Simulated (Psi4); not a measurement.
The aim was a calculation of H$_{5}$AsSi, charge +1, doublet, at a GFN2-xTB geometry (a state made from the parent by changing its charge; the spin is typed, not shown lowest) with HF/cc-pVDZ (Psi4 1.11).

Here is a job for Psi4.
```
memory 2 GB

molecule mol {
1 2
Si   -1.70472595    0.10897919    0.27378400
As    0.82226931   -0.03886951   -0.18862924
H    -2.20744588   -0.82892523   -0.73390716
H    -1.73665715    0.32373397    0.23893570
H    -1.70838653   -0.34769080    1.67179529
H     1.17882747   -1.33819262    0.45341921
H     1.38588148    0.73111591    0.95901965
}

set {
  basis cc-pvdz
  reference uhf
}

energy('scf')
print_variables()
```

It wrote (shortened):

```
   => Loading Basis Set <=

    Name: CC-PVDZ
    Role: ORBITAL
    Keyword: BASIS

         ---------------------------------------------------------
                                   SCF
               by Justin Turney, Rob Parrish, Andy Simmonett
                          and Daniel G. A. Smith
                              UHF Reference
         ---------------------------------------------------------

  ==> Geometry <==

    Molecular point group: c1
    Full point group: C1

    Geometry (in Angstrom), charge = 1, multiplicity = 2:

       Center              X                  Y                   Z               Mass
    ------------   -----------------  -----------------  -----------------  -----------------
         SI          -1.804791061545     0.121344161051     0.309575449681    27.976926534650
         AS           0.722204198455    -0.026504538949    -0.152837790319    74.921594570000
         H           -2.307510991545    -0.816560258949    -0.698115710319     1.007825032230
         H           -1.836722261545     0.336098941051     0.274727149681     1.007825032230
         H           -1.808451641545    -0.335325828949     1.707586739681     1.007825032230
         H            1.078762358455    -1.325827648949     0.489210659681     1.007825032230
         H            1.285816368455     0.743480881051     0.994811099681     1.007825032230

  Running in c1 symmetry.

  Rotational constants: A =      1.99372  B =      0.11032  C =      0.10898 [cm^-1]
  Rotational constants: A =  59770.28305  B =   3307.21678  C =   3267.15205 [MHz]
  Nuclear repulsion =  186.514653525656428

  Charge       = 1
  Multiplicity = 2
  Electrons    = 51
  Nalpha       = 26
  Nbeta        = 25

  ==> Algorithm <==

  SCF Algorithm Type is DF.
  DIIS enabled.
  MOM disabled.
  Fractional occupation disabled.
  Guess Type is SAD.
  Energy threshold   = 1.00e-06
  Density threshold  = 1.00e-06
  Integral threshold = 1.00e-12

  ==> Primary Basis <==

  Basis Set: CC-PVDZ
    Blend: CC-PVDZ
    Number of shells: 34
    Number of basis functions: 70
    Number of Cartesian functions: 73
    Spherical Harmonics?: true
    Max angular momentum: 2

   => Loading Basis Set <=

    Name: (CC-PVDZ AUX)
    Role: JKFIT
    Keyword: DF_BASIS_SCF

  ==> Integral Setup <==

  SCF_SUBTYPE=INCORE selected. In-core MEM_DF algorithm will be used.
  Using in-core AOs.

  ==> MemDFJK: Density-Fitted J/K Matrices <==

    J tasked:                   Yes
[...]
   @DF-UHF iter  13: -2513.52142117300536   -4.25206e-07   1.72387e-06 DIIS
   @DF-UHF iter  14: -2513.52142123513840   -6.21330e-08   7.47182e-07 DIIS
  Energy and wave function converged.

  ==> Post-Iterations <==

   @Spin Contamination Metric:   2.521034517E-02
   @S^2 Expected:                7.500000000E-01
   @S^2 Observed:                7.752103452E-01
   @S   Expected:                5.000000000E-01
   @S   Observed:                5.000000000E-01

    Orbital Energies [Eh]
    ---------------------

    Alpha Occupied:

[...]
    Alpha Virtual:

[...]
    Beta Occupied:

[...]
      25A     -0.619326

    Beta Virtual:

[...]
    Final Occupation by Irrep:
              A
    DOCC [    25 ]
    SOCC [     1 ]
    NA   [    26 ]
    NB   [    25 ]

  @DF-UHF Final Energy: -2513.52142123513840

   => Energetics <=

    Nuclear Repulsion Energy =            186.5146535256564277
    One-Electron Energy =               -3842.5092477334683281
    Two-Electron Energy =                1142.4731729726740923
    Total Energy =                      -2513.5214212351379501

  UHF NO Occupations:
  HONO-2 :   24  A 1.9987708
  HONO-1 :   25  A 1.9894895
  HONO-0 :   26  A 1.0000000
  LUNO+0 :   27  A 0.0105105
  LUNO+1 :   28  A 0.0012292
  LUNO+2 :   29  A 0.0004212
  LUNO+3 :   30  A 0.0003821

Computation Completed

Properties will be evaluated at   0.000000,   0.000000,   0.000000 [a0]

Properties computed using the SCF density matrix

 Multipole Moments:

 ------------------------------------------------------------------------------------
     Multipole            Electronic (a.u.)      Nuclear  (a.u.)        Total (a.u.)
 ------------------------------------------------------------------------------------

 L = 1.  Multiply by 2.5417464519 to convert [e a0] to [Debye]
 Dipole X            :          9.0510401           -9.4910408           -0.4400007
 Dipole Y            :          0.8804611           -1.0846375           -0.2041764
 Dipole Z            :         -3.5826644            3.8902453            0.3075809
 Magnitude           :                                                    0.5743645

 ------------------------------------------------------------------------------------

  Variable Map:
  ----------------------------------------------------------------------------
[...]
  Array Variable Map:
  ----------------------------------------------------------------------------
[...]
[...]
```

Q: Why isn't this the intended calculation, and what should change?

A: Atom 4 was placed far too close to atom 1. The run ends without an error, but with the wrong result: -2513.52142 Eh against -2525.12676 Eh for the correct input (11.61 Eh). Signs: nuclear repulsion 186.51 Eh in place of 156.42 Eh; <S^2> 0.78 in place of 0.76. Mend: move it back to a bonding distance.
```diff
 1 2
-Si   -1.70472595    0.10897919    0.27378400
-As    0.82226931   -0.03886951   -0.18862924
-H    -2.20744588   -0.82892523   -0.73390716
-H    -1.73665715    0.32373397    0.23893570
-H    -1.70838653   -0.34769080    1.67179529
-H     1.17882747   -1.33819262    0.45341921
-H     1.38588148    0.73111591    0.95901965
+Si   -1.704726    0.108979    0.273784
+As    0.822269   -0.038870   -0.188629
+H    -2.207446   -0.828925   -0.733907
+H    -1.917601    1.540678    0.041462
+H    -1.708387   -0.347691    1.671795
+H     1.178827   -1.338193    0.453419
+H     1.385881    0.731116    0.959020
 }
```
